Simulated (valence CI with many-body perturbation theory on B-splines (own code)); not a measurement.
**Energy levels of Ac XLI**

Calculated by configuration interaction combined with many-body perturbation theory (CI+MBPT): three valence electrons over a frozen Dirac-Fock core [Kr] 4d10, a basis of 8 s, 8 p, 9 d, 9 f, 6 g, 3 h, 2 i functions for each j, with the one-electron correlation potential Σ1 (screened to all orders), the two-electron term Σ2, the three-electron term Σ3, Breit, model QED; selected single and double excitations, second order for the rest (own B-spline code, finite nucleus).

The last digits are not significant, and no measured levels were compared; by estimate large intervals hold to a few tenths of a per cent, small ones and those within an open d or f shell to about a per cent. Core correlation moves these levels by up to 7200 cm⁻¹, and in measured spectra 5 to 20 % of such shifts remained as error; rates that hang on mixing are uncertain with them. Only levels of the ground parity were solved; by the run's estimate the other parity begins above the list, which can be wrong where configurations are misplaced.

Levels 1 to 41 of 41, with energies above the lowest level, (4f5/2^3) J=9/2. "Leading %" is the weight of the configuration and term that name the level; weights of strongly mixed levels are sums over their largest components and can fall short. In the jj column 3d3/2^4 stands for four electrons in 3d with j = 3/2.

| No. | Configuration | Term | J | E (cm⁻¹) | Leading % | Second component | Leading jj | g |
| --- | --- | --- | --- | --- | --- | --- | --- | --- |
| 1 | 4f³ | ⁴I° | 9/2 | 0 | 66 | 28 % 4f³ ²H° | 4f5/2^3 (95 %) | 0.796 |
| 2 | 4f³ | ⁴F° | 3/2 | 53485 | 40 | 40 % 4f³ ²D° | 4f5/2^3 (95 %) | 0.763 |
| 3 | 4f³ | ⁴I° | 11/2 | 82119 | 89 | 10 % 4f³ ²H° | 4f5/2^2 4f7/2 (98 %) | 0.973 |
| 4 | 4f³ | ⁴G° | 5/2 | 85791 | 48 | 28 % 4f³ ²F° | 4f5/2^3 (90 %) | 0.782 |
| 5 | 4f³ | ²G° | 9/2 | 112430 | 35 | 25 % 4f³ ⁴I° | 4f5/2^2 4f7/2 (94 %) | 1.000 |
| 6 | 4f³ | ⁴I° | 13/2 | 125140 | 53 | 40 % 4f³ ²K° | 4f5/2^2 4f7/2 (82 %) | 1.030 |
| 7 | 4f³ | ⁴F° | 5/2 | 130870 | 64 | 18 % 4f³ ⁴G° | 4f5/2^2 4f7/2 (97 %) | 0.969 |
| 8 | 4f³ | ⁴S° | 3/2 | 132610 | 42 | 28 % 4f³ ⁴F° | 4f5/2^2 4f7/2 (97 %) | 1.336 |
| 9 | 4f³ | ²G° | 7/2 | 133910 | 53 | 28 % 4f³ ⁴F° | 4f5/2^2 4f7/2 (98 %) | 1.003 |
| 10 | 4f³ | ²K° | 15/2 | 151930 | 44 | 30 % 4f³ ²L° | 4f5/2^2 4f7/2 (84 %) | 1.057 |
| 11 | 4f³ | ⁴G° | 7/2 | 155520 | 64 | 22 % 4f³ ⁴F° | 4f5/2^2 4f7/2 (93 %) | 1.058 |
| 12 | 4f³ | ⁴D° | 1/2 | 174670 | 58 | 42 % 4f³ ²P° | 4f5/2^2 4f7/2 (98 %) | 0.272 |
| 13 | 4f³ | ²H° | 11/2 | 175730 | 42 | 37 % 4f³ ²I° | 4f5/2^2 4f7/2 (90 %) | 1.058 |
| 14 | 4f³ | ⁴D° | 3/2 | 175800 | 43 | 34 % 4f³ ²D° | 4f5/2^2 4f7/2 (90 %) | 1.067 |
| 15 | 4f³ | ⁴D° | 5/2 | 176750 | 40 | 34 % 4f³ ²D° | 4f5/2^2 4f7/2 (94 %) | 1.122 |
| 16 | 4f³ | ²H° | 9/2 | 186420 | 28 | 27 % 4f³ ⁴F° | 4f5/2^2 4f7/2 (68 %) | 1.118 |
| 17 | 4f³ | ²K° | 13/2 | 192760 | 49 | 46 % 4f³ ⁴I° | 4f5/2 4f7/2^2 (84 %) | 1.015 |
| 18 | 4f³ | ²H° | 9/2 | 217280 | 39 | 31 % 4f³ ⁴G° | 4f5/2 4f7/2^2 (91 %) | 1.071 |
| 19 | 4f³ | ⁴I° | 15/2 | 221990 | 51 | 49 % 4f³ ²L° | 4f5/2 4f7/2^2 (69 %) | 1.067 |
| 20 | 4f³ | ⁴F° | 7/2 | 222870 | 46 | 43 % 4f³ ²G° | 4f5/2 4f7/2^2 (97 %) | 1.060 |
| 21 | 4f³ | ²H° | 11/2 | 226460 | 74 | 11 % 4f³ ²I° | 4f5/2 4f7/2^2 (85 %) | 1.070 |
| 22 | 4f³ | ²D° | 3/2 | 233750 | 33 | 33 % 4f³ ⁴S° | 4f5/2 4f7/2^2 (93 %) | 1.246 |
| 23 | 4f³ | ²D° | 5/2 | 248480 | 72 | 18 % 4f³ ⁴F° | 4f5/2 4f7/2^2 (96 %) | 1.177 |
| 24 | 4f³ | ²H° | 9/2 | 255000 | 51 | 26 % 4f³ ⁴G° | 4f5/2 4f7/2^2 (84 %) | 1.054 |
| 25 | 4f³ | ⁴D° | 7/2 | 256690 | 75 | 14 % 4f³ ²F° | 4f5/2 4f7/2^2 (50 %) | 1.328 |
| 26 | 4f³ | ⁴G° | 11/2 | 261140 | 45 | 34 % 4f³ ²I° | 4f5/2 4f7/2^2 (93 %) | 1.109 |
| 27 | 4f³ | ²P° | 1/2 | 262970 | 58 | 42 % 4f³ ⁴D° | 4f5/2 4f7/2^2 (98 %) | 0.380 |
| 28 | 4f³ | ²I° | 13/2 | 270100 | 89 | 11 % 4f³ ²K° | 4f5/2 4f7/2^2 (98 %) | 1.056 |
| 29 | 4f³ | ²L° | 17/2 | 276640 | 100 |  | 4f5/2 4f7/2^2 (100 %) | 1.053 |
| 30 | 4f³ | ²D° | 3/2 | 277600 | 47 | 36 % 4f³ ⁴D° | 4f5/2 4f7/2^2 (94 %) | 1.007 |
| 31 | 4f³ | ²F° | 5/2 | 289710 | 50 | 32 % 4f³ ⁴D° | 4f5/2 4f7/2^2 (97 %) | 0.997 |
| 32 | 4f³ | ²K° | 15/2 | 310180 | 56 | 24 % 4f³ ⁴I° | 4f7/2^3 (83 %) | 1.067 |
| 33 | 4f³ | ²G° | 9/2 | 312020 | 68 | 14 % 4f³ ⁴F° | 4f7/2^3 (57 %) | 1.122 |
| 34 | 4f³ | ²G° | 7/2 | 324260 | 46 | 43 % 4f³ ²F° | 4f5/2 4f7/2^2 (50 %) | 1.038 |
| 35 | 4f³ | ²F° | 7/2 | 335220 | 58 | 30 % 4f³ ²G° | 4f5/2 4f7/2^2 (84 %) | 1.084 |
| 36 | 4f³ | ²G° | 9/2 | 342450 | 66 | 25 % 4f³ ²H° | 4f5/2 4f7/2^2 (55 %) | 1.074 |
| 37 | 4f³ | ²D° | 3/2 | 349680 | 47 | 36 % 4f³ ²P° | 4f7/2^3 (96 %) | 1.082 |
| 38 | 4f³ | ²H° | 11/2 | 350340 | 55 | 27 % 4f³ ⁴G° | 4f7/2^3 (90 %) | 1.104 |
| 39 | 4f³ | ²D° | 5/2 | 368130 | 58 | 24 % 4f³ ²F° | 4f7/2^3 (63 %) | 1.116 |
| 40 | 4f³ | ²F° | 5/2 | 449880 | 92 | 5 % 4f³ ²D° | 4f5/2 4f7/2^2 (65 %) | 0.884 |
| 41 | 4f³ | ²F° | 7/2 | 454830 | 71 | 20 % 4f³ ²G° | 4f7/2^3 (78 %) | 1.106 |

Where two levels of one J and parity lie close, their mixing, g and order are uncertain.

The ionisation energy to 4f² ³H4 of the next ion comes out as 1814.8 eV (NIST: 1820 ± 90 eV (theoretical)). All 41 levels together are meant to be complete up to 473010 cm⁻¹.

Time and hardware: the run behind this took 1.8 min (wall time) on one thread of Arm Neoverse V1. The host was shared with other jobs, which can slow a run.
